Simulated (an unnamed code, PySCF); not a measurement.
Molecule: TlCl (charge 0, triplet; an excited state, as the ground state is a closed-shell singlet). Spin–orbit coupling is not included. 
Structure (B3LYP-D3(BJ)/def2-TZVP (unnamed code) minimum search):
```
Tl
Cl 1 2.5962
```
Charge 0, spin multiplicity 3.

Dipole moments at this geometry, in debye (magnitudes).

| level | program | dipole (D) |
|---|---|---|
| BHLYP/def2-TZVPD | unnamed code | 1.40 |
| r2SCAN0/def2-TZVPD | unnamed code | 1.53 |
| wB97X-V/def2-TZVPD | unnamed code | … |
| CCSD(T)/def2-SVPD | unnamed code | … |

**Question.** Fill in the missing entries.

**Answer.** 
- wB97X-V/def2-TZVPD, dipole (D): 1.53
- CCSD(T)/def2-SVPD, dipole (D): 2.13
